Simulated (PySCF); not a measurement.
Isomers of C6H11FO2Si.

All values: PBE0/pcSseg-1 (PySCF) at GFN2-xTB geometries, gas phase, one conformer each.

(1) Rank by dipole moment, lowest first.
A. `[CH3:1][O:2][C@@:3]1([CH3:4])[CH2:5][C@:6]1([SiH3:7])[C:8](=[O:9])[F:10]` with C1–O2–C3–C4 -75°, C5–C6–C8–O9 -9°
B. `[CH3:1][C:2](=[O:3])/[CH:4]=[C:5](\[CH2:6][CH2:7][F:8])[SiH2:9][OH:10]` with C1–C2–C4–C5 -167°, C4–C5–C6–C7 -83°, C5–C6–C7–F8 -66°, C4–C5–Si9–O10 108°, C5–Si9–O10–H 35°
C. `[CH3:1][O:2][Si@@H:3]([F:4])[C@H:5]1[CH2:6][C@@H:7]1[CH2:8][CH:9]=[O:10]` with C1–O2–Si3–F4 57°, O2–Si3–C5–C6 -25°, C6–C7–C8–C9 -151°, C7–C8–C9–O10 2°
D. `[CH3:1][O:2][CH2:3][C:4]1=[C:5]([Si@H:6]([F:7])[O:8][CH3:9])[CH2:10]1` with C1–O2–C3–C4 -179°, O2–C3–C4–C5 5°, C4–C5–Si6–F7 140°, C5–Si6–O8–C9 -57°
E. `[CH2:1]=[CH:2][C@@:3]1([CH3:4])[O:5][SiH2:6][O:7][CH2:8][C@@H:9]1[F:10]` with C1–C2–C3–C4 -119°, C2–C3–O5–Si6 92°, C3–O5–Si6–O7 -12°, O5–Si6–O7–C8 26°, Si6–O7–C8–C9 3°
F. `[CH3:1][CH:2]([CH3:3])[C:4]1=[C:5]([O:6][SiH2:7][OH:8])[C@@H:9]1[F:10]` with C1–C2–C4–C5 121°, C4–C5–O6–Si7 -160°, C5–O6–Si7–O8 40°, O6–Si7–O8–H -28°

(2) Rank by the lowest Hirshfeld charge on any atom, highest value first.
A. `[F:1][C@@H:2]1[CH2:3][C@@H:4]1[CH2:5][O:6][C@@H:7]1[O:8][CH2:9][SiH2:10]1` with C3–C4–C5–O6 100°, C4–C5–O6–C7 -74°, C5–O6–C7–O8 -59°, F1–C2–C3–C4 -108°, C2–C3–C4–C5 108°, O6–C7–O8–C9 -94°, C7–O8–C9–Si10 -14°
B. `[CH2:1]=[CH:2][C@@:3]1([CH3:4])[O:5][SiH2:6][O:7][CH2:8][C@@H:9]1[F:10]` with C1–C2–C3–C4 -119°, C2–C3–O5–Si6 92°, C3–O5–Si6–O7 -12°, O5–Si6–O7–C8 26°, Si6–O7–C8–C9 3°
C. `[CH3:1][O:2][CH2:3][Si@@H:4]1[CH2:5][O:6][CH:7]=[CH:8][C@H:9]1[F:10]` with C1–O2–C3–Si4 179°, O2–C3–Si4–C5 49°, C3–Si4–C5–O6 -168°, Si4–C5–O6–C7 37°, C5–O6–C7–C8 -7°, C7–C8–C9–F10 -144°
D. `[CH3:1][CH2:2][O:3][C:4]1=[C:5]([F:6])[Si@@H:7]([O:8][CH3:9])[CH2:10]1` with C1–C2–O3–C4 179°, C2–O3–C4–C5 1°, C5–Si7–O8–C9 -93°
E. `[CH3:1][C:2](=[O:3])/[CH:4]=[C:5](\[CH2:6][CH2:7][F:8])[SiH2:9][OH:10]` with C1–C2–C4–C5 -167°, C4–C5–C6–C7 -83°, C5–C6–C7–F8 -66°, C4–C5–Si9–O10 108°, C5–Si9–O10–H 35°

(3) Rank by HOMO energy, highest first.
A. `[CH3:1][O:2][C@@:3]1([CH3:4])[CH2:5][C@:6]1([SiH3:7])[C:8](=[O:9])[F:10]` with C1–O2–C3–C4 -75°, C5–C6–C8–O9 -9°
B. `[CH3:1][CH:2]([CH3:3])[C:4]1=[C:5]([O:6][SiH2:7][OH:8])[C@@H:9]1[F:10]` with C1–C2–C4–C5 121°, C4–C5–O6–Si7 -160°, C5–O6–Si7–O8 40°, O6–Si7–O8–H -28°
C. `[CH2:1]=[CH:2][C@@:3]1([CH3:4])[O:5][SiH2:6][O:7][CH2:8][C@@H:9]1[F:10]` with C1–C2–C3–C4 -119°, C2–C3–O5–Si6 92°, C3–O5–Si6–O7 -12°, O5–Si6–O7–C8 26°, Si6–O7–C8–C9 3°
D. `[F:1][C@@H:2]1[CH2:3][C@@H:4]1[CH2:5][O:6][C@H:7]1[O:8][CH2:9][SiH2:10]1` with C3–C4–C5–O6 78°, C4–C5–O6–C7 78°, C5–O6–C7–O8 58°, F1–C2–C3–C4 -109°, C2–C3–C4–C5 109°, O6–C7–O8–C9 94°, C7–O8–C9–Si10 14°
E. `[CH3:1][C:2](=[O:3])/[CH:4]=[C:5](\[CH3:6])[O:7][SiH2:8][CH2:9][F:10]` with C1–C2–C4–C5 180°, C4–C5–O7–Si8 171°, C5–O7–Si8–C9 -69°, O7–Si8–C9–F10 75°
F. `[CH3:1][O:2][CH2:3][Si@@H:4]1[CH2:5][O:6][CH:7]=[CH:8][C@H:9]1[F:10]` with C1–O2–C3–Si4 179°, O2–C3–Si4–C5 49°, C3–Si4–C5–O6 -168°, Si4–C5–O6–C7 37°, C5–O6–C7–C8 -7°, C7–C8–C9–F10 -144°

## Answers

(1) B (1.69 D), F (1.99 D), E (2.36 D), C (2.59 D), A (4.39 D), D (5.07 D).

(2) C (-0.136 e), A (-0.157 e), D (-0.222 e), B (-0.233 e), E (-0.310 e).

(3) F (-6.35 eV), E (-6.99 eV), B (-7.30 eV), D (-7.46 eV), C (-7.77 eV), A (-7.98 eV).

All values together:

| SMILES | μ (D) | HOMO (eV) | LUMO (eV) | lowest IAO charge (e) | highest IAO charge (e) | lowest Hirshfeld charge (e) | highest Hirshfeld charge (e) |
| --- | --- | --- | --- | --- | --- | --- | --- |
| C=C[C@@]1(C)O[SiH2]OC[C@@H]1F | 2.36 | -7.77 | -0.02 | -0.651 (O) | +1.204 (Si) | -0.233 (O) | +0.442 (Si) |
| F[C@@H]1C[C@@H]1CO[C@@H]1OC[SiH2]1 | 2.36 | -7.42 | -0.11 | -0.411 (O) | +0.718 (Si) | -0.157 (O) | +0.348 (Si) |
| COCC1=C([Si@H](F)OC)C1 | 5.07 | -7.23 | -0.56 | -0.637 (O) | +1.418 (Si) | -0.228 (O) | +0.485 (Si) |
| CO[Si@@H](F)[C@H]1C[C@@H]1CC=O | 2.59 | -7.46 | -0.62 | -0.644 (O) | +1.397 (Si) | -0.221 (F) | +0.481 (Si) |
| CC(C)C1=C(O[SiH2]O)[C@@H]1F | 1.99 | -7.30 | 0.54 | -0.796 (O) | +1.233 (Si) | -0.308 (O) | +0.477 (Si) |
| CC(=O)/C=C(\CCF)[SiH2]O | 1.69 | -7.33 | -2.06 | -0.794 (O) | +1.020 (Si) | -0.310 (O) | +0.395 (Si) |
| F[C@@H]1C[C@@H]1CO[C@H]1OC[SiH2]1 | 2.25 | -7.46 | -0.12 | -0.410 (O) | +0.719 (Si) | -0.157 (O) | +0.349 (Si) |
| CO[C@@]1(C)C[C@]1([SiH3])C(=O)F | 4.39 | -7.98 | -0.58 | -0.443 (C) | +0.635 (Si) | -0.223 (O) | +0.288 (Si) |
| COC[Si@@H]1COC=C[C@H]1F | 3.05 | -6.35 | 0.68 | -0.395 (O) | +0.897 (Si) | -0.136 (O/F) | +0.357 (Si) |
| CO[Si@@H](F)[C@@H]1C[C@@H]1CC=O | 1.34 | -7.38 | -0.60 | -0.633 (O) | +1.377 (Si) | -0.226 (O) | +0.473 (Si) |
| CC(=O)/C=C(\C)O[SiH2]CF | 4.10 | -6.99 | -1.15 | -0.574 (O) | +0.998 (Si) | -0.239 (O) | +0.419 (Si) |
| CCOC1=C(F)[Si@@H](OC)C1 | 0.78 | -6.41 | 0.52 | -0.627 (O) | +1.120 (Si) | -0.222 (O) | +0.408 (Si) |

Conformers: `[CH2:1]=[CH:2][C@@:3]1([CH3:4])[O:5][SiH2:6][O:7][CH2:8][C@@H:9]1[F:10]` with C1–C2–C3–C4 -119°, C2–C3–O5–Si6 92°, C3–O5–Si6–O7 -12°, O5–Si6–O7–C8 26°, Si6–O7–C8–C9 3°; `[F:1][C@@H:2]1[CH2:3][C@@H:4]1[CH2:5][O:6][C@@H:7]1[O:8][CH2:9][SiH2:10]1` with C3–C4–C5–O6 100°, C4–C5–O6–C7 -74°, C5–O6–C7–O8 -59°, F1–C2–C3–C4 -108°, C2–C3–C4–C5 108°, O6–C7–O8–C9 -94°, C7–O8–C9–Si10 -14°; `[CH3:1][O:2][CH2:3][C:4]1=[C:5]([Si@H:6]([F:7])[O:8][CH3:9])[CH2:10]1` with C1–O2–C3–C4 -179°, O2–C3–C4–C5 5°, C4–C5–Si6–F7 140°, C5–Si6–O8–C9 -57°; `[CH3:1][O:2][Si@@H:3]([F:4])[C@H:5]1[CH2:6][C@@H:7]1[CH2:8][CH:9]=[O:10]` with C1–O2–Si3–F4 57°, O2–Si3–C5–C6 -25°, C6–C7–C8–C9 -151°, C7–C8–C9–O10 2°; `[CH3:1][CH:2]([CH3:3])[C:4]1=[C:5]([O:6][SiH2:7][OH:8])[C@@H:9]1[F:10]` with C1–C2–C4–C5 121°, C4–C5–O6–Si7 -160°, C5–O6–Si7–O8 40°, O6–Si7–O8–H -28°; `[CH3:1][C:2](=[O:3])/[CH:4]=[C:5](\[CH2:6][CH2:7][F:8])[SiH2:9][OH:10]` with C1–C2–C4–C5 -167°, C4–C5–C6–C7 -83°, C5–C6–C7–F8 -66°, C4–C5–Si9–O10 108°, C5–Si9–O10–H 35°; `[F:1][C@@H:2]1[CH2:3][C@@H:4]1[CH2:5][O:6][C@H:7]1[O:8][CH2:9][SiH2:10]1` with C3–C4–C5–O6 78°, C4–C5–O6–C7 78°, C5–O6–C7–O8 58°, F1–C2–C3–C4 -109°, C2–C3–C4–C5 109°, O6–C7–O8–C9 94°, C7–O8–C9–Si10 14°; `[CH3:1][O:2][C@@:3]1([CH3:4])[CH2:5][C@:6]1([SiH3:7])[C:8](=[O:9])[F:10]` with C1–O2–C3–C4 -75°, C5–C6–C8–O9 -9°; `[CH3:1][O:2][CH2:3][Si@@H:4]1[CH2:5][O:6][CH:7]=[CH:8][C@H:9]1[F:10]` with C1–O2–C3–Si4 179°, O2–C3–Si4–C5 49°, C3–Si4–C5–O6 -168°, Si4–C5–O6–C7 37°, C5–O6–C7–C8 -7°, C7–C8–C9–F10 -144°; `[CH3:1][O:2][Si@@H:3]([F:4])[C@@H:5]1[CH2:6][C@@H:7]1[CH2:8][CH:9]=[O:10]` with C1–O2–Si3–F4 59°, O2–Si3–C5–C6 -98°, C6–C7–C8–C9 -151°, C7–C8–C9–O10 7°; `[CH3:1][C:2](=[O:3])/[CH:4]=[C:5](\[CH3:6])[O:7][SiH2:8][CH2:9][F:10]` with C1–C2–C4–C5 180°, C4–C5–O7–Si8 171°, C5–O7–Si8–C9 -69°, O7–Si8–C9–F10 75°; `[CH3:1][CH2:2][O:3][C:4]1=[C:5]([F:6])[Si@@H:7]([O:8][CH3:9])[CH2:10]1` with C1–C2–O3–C4 179°, C2–O3–C4–C5 1°, C5–Si7–O8–C9 -93°.

Run times: 12 timed runs behind this (PBE0/pcSseg-1 NMR shielding; inputs of 21 atoms) needed 49 s to 2 min of wall time each (median 91 s), on one thread of various Arm Neoverse processors (where recorded). Some hosts were shared with other jobs.
